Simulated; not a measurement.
Results of a calculation; reference values are marked as such.
Task: Numerical settings for neutral flerovium, [Rn] 5f14 6d10 7s2 7p2. Code: a radial shooting solver on a logarithmic mesh with Libxc functionals. Model: non-relativistic Kohn-Sham, PBE, spin-unpolarised, spherical densities, point nucleus; relativity is left out, which matters for an element this heavy. The defaults (mesh step 0.008 in ln r, mesh end at 40 bohr or more with all orbitals vanishing there, Anderson mixing 0.5 over 9 steps, residual threshold near 1e-9 with the energy settled to 1e-9 hartree or 1e-11 of itself, here a cap of 98 iterations) give E = -42696.937 hartree and 7p at -3.573 eV in 14 iterations. Run on one thread of a shared host, so times are rough (Arm Neoverse V2): 0.14 s of CPU time, 0.14 s wall, 14 iterations on 2728 mesh points. One setting is changed at a time: mesh step in ln r 0.012; mesh step in ln r 0.003; mesh step in ln r 0.005; mesh end (bohr) 5; mesh end (bohr) 400; residual threshold 0.1; residual threshold 1e-16; mixing 1; linear mixing, mixing 0.8; linear mixing, mixing 1; mixing history 20; iteration cap 5. Which runs fail to converge, and which converge to a wrong energy?

Result: Not converged within the cap: residual threshold 1e-16; linear mixing, mixing 1; iteration cap 5. Settled on a wrong energy, with an occupied level pushed above zero by the early mesh end: mesh end (bohr) 5 (+0.282 hartree). Apart from these: no run marked as converged misses the energy by more than 1 mhartree.
